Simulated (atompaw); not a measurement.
# Plane-wave convergence, PAW (atompaw) potential for einsteinium

Es (Z = 99), PAW, made with atompaw 4.2.0.5 (PBE, scalar-relativistic). Core [Xe] 4f14 5d10, reference 5f11 6s2 6p6 6d0 7s1.75 7p0.25. Waves: 6s (bound): rc 2.30 bohr; 7s (bound): rc 2.90 bohr; 6p (bound): rc 2.30 bohr; 7p (bound): rc 2.35 bohr; 6d (bound, empty): rc 2.90 bohr; 6d channel at 4.3 Ry: rc 2.90 bohr; 5f (bound): rc 1.10 bohr; 5f channel at 2.35 Ry: rc 1.10 bohr. Local part: bessel scheme, radius 2.05 bohr. Core correction: smooth core density matched at 2.30 bohr. Augmentation charge: gaussian compensation charge, radius 2.50 bohr; PAW radius 2.90 bohr; waves and projectors: custom rrkj vanderbiltortho.

The pseudo-atom Hamiltonian at the reference potential is diagonalised in spherical Bessel functions j_l(qr) that vanish at 20 bohr, with q² up to the cutoff. All-electron valence levels (Ry): 6s -4.3124, 7s -0.3177, 6p -1.8399, 7p -0.0797, 6d -0.0709, 5f -0.3695.

Problem. How do the lowest levels (Ry) of each channel move with the cutoff, and are there ghosts?

Solution.

```json
{"cutoff (Ry)": "8", "s #1": "-4.2962", "s #2": "-0.3176", "s #3": "-0.0166", "p #1": "-1.7905", "p #2": "-0.0707", "p #3": "0.0418", "d #1": "-0.0640", "d #2": "0.0435", "f #1": "0.0803", "Σ f·Δε (mRy)": "5277.8"}
{"cutoff (Ry)": "21", "s #1": "-4.3123", "s #2": "-0.3177", "s #3": "-0.0166", "p #1": "-1.8396", "p #2": "-0.0794", "p #3": "0.0376", "d #1": "-0.0708", "d #2": "0.0423", "f #1": "0.0802", "Σ f·Δε (mRy)": "4948.5"}
{"cutoff (Ry)": "50", "s #1": "-4.3124", "s #2": "-0.3177", "s #3": "-0.0166", "p #1": "-1.8399", "p #2": "-0.0796", "p #3": "0.0375", "d #1": "-0.0708", "d #2": "0.0423", "f #1": "0.0801", "Σ f·Δε (mRy)": "4945.0"}
{"cutoff (Ry)": "90", "s #1": "-4.3124", "s #2": "-0.3177", "s #3": "-0.0166", "p #1": "-1.8399", "p #2": "-0.0796", "p #3": "0.0375", "d #1": "-0.0708", "d #2": "0.0423", "f #1": "-0.3347", "Σ f·Δε (mRy)": "382.0"}
{"cutoff (Ry)": "180", "s #1": "-4.3124", "s #2": "-0.3177", "s #3": "-0.0166", "p #1": "-1.8399", "p #2": "-0.0796", "p #3": "0.0375", "d #1": "-0.0708", "d #2": "0.0423", "f #1": "-0.3691", "Σ f·Δε (mRy)": "3.7"}
{"cutoff (Ry)": "350", "s #1": "-4.3124", "s #2": "-0.3177", "s #3": "-0.0166", "p #1": "-1.8399", "p #2": "-0.0796", "p #3": "0.0375", "d #1": "-0.0708", "d #2": "0.0423", "f #1": "-0.3694", "Σ f·Δε (mRy)": "0.2"}
{"cutoff (Ry)": "400", "s #1": "-4.3124", "s #2": "-0.3177", "s #3": "-0.0166", "p #1": "-1.8399", "p #2": "-0.0796", "p #3": "0.0375", "d #1": "-0.0708", "d #2": "0.0423", "f #1": "-0.3694", "Σ f·Δε (mRy)": "0.0"}
```

Result: no extra level below or beside the all-electron valence levels (s, p, d, f tested); 10 mRy is reached at 160 Ry and 1 mRy at 260 Ry.

Run time: the atompaw run behind this took 1.8 min of wall time on one thread (processor not recorded).
